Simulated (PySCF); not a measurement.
Compound: C7H12O2.
SMILES with atom numbers: `[CH3:1]/[CH:2]=[C:3](/[CH3:4])[C@H:5]([CH3:6])[C:7](=[O:8])[OH:9]` (hydrogens: H10, H11, H12 on C1; H13 on C2; H14, H15, H16 on C4; H17 on C5; H18, H19, H20 on C6; H21 on O9)

Computed, not measured: PBE0-D3(BJ)/def2-SVP geometry optimisation, gas phase in PySCF 2.14.0.

**Question.** Give the optimised bond lengths and angles.

**Answer.** 
```
                  bond  length (Å)   order
                 C1–C2       1.500  single
                 C2=C3       1.342  double
                 C3–C4       1.499  single
                 C3–C5       1.523  single
                 C5–C6       1.524  single
                 C5–C7       1.515  single
                 C7=O8       1.204  double
                 C7–O9       1.341  single
C1–H10, C1–H11, C1–H12       1.101  single
                C2–H13       1.097  single
C4–H14, C4–H15, C4–H16       1.101  single
                C5–H17       1.099  single
C6–H18, C6–H19, C6–H20       1.099  single
                O9–H21       0.970  single
```

Bonds in one row agree within 0.01 Å and their mean is given. Orders are formal, as drawn. A selection of angles:
```
     angle  degrees
 C2–C1–H10    111.6
H10–C1–H11    107.8
  C1–C2–C3    126.4
 C1–C2–H13    116.8
 C3–C2–H13    116.8
  C2–C3–C4    122.1
  C2–C3–C5    121.2
  C4–C3–C5    116.6
 C3–C4–H14    111.7
H14–C4–H15    106.6
H15–C4–H16    108.6
  C3–C5–C6    113.9
  C3–C5–C7    106.5
 C3–C5–H17    108.5
  C6–C5–C7    110.7
 C6–C5–H17    109.9
 C7–C5–H17    107.1
 C5–C6–H18    110.5
 C5–C6–H19    111.0
H18–C6–H19    108.9
H18–C6–H20    108.2
  C5–C7–O8    125.4
  C5–C7–O9    112.3
  O8–C7–O9    122.3
 C7–O9–H21    106.3
```

Dihedral angles: C1–C2–C3–C4 178° (antiperiplanar); C2–C3–C5–C6 -138° (anticlinal); C3–C5–C7–O8 88° (synclinal); H21–O9–C7–C5 176° (antiperiplanar).

The C–C distances run from 1.342 Å (C2=C3, drawn double) to 1.524 Å (C5–C6, drawn single), a spread of 0.182 Å. Of the pairs four or more bonds apart, C1···H17 is among the closest relative to their van der Waals radii: 2.53 Å, 87 % of the sum of Bondi's values. The 2 C–O bonds span 1.204 Å (C7=O8, drawn double) to 1.341 Å (C7–O9, drawn single), a spread of 0.137 Å.

Point group: C1 (no symmetry element, even within 0.4 Å). Not checked by PBE0-D3(BJ)/def2-SVP frequencies. The numbers are those of one conformer (C2–C3–C5–C6 -138°, C3–C5–C7–O8 88°, C5–C7–O9–H 176°).

The run took about 5 min of CPU time (one thread, shared machine). These figures are those of the optimisation.
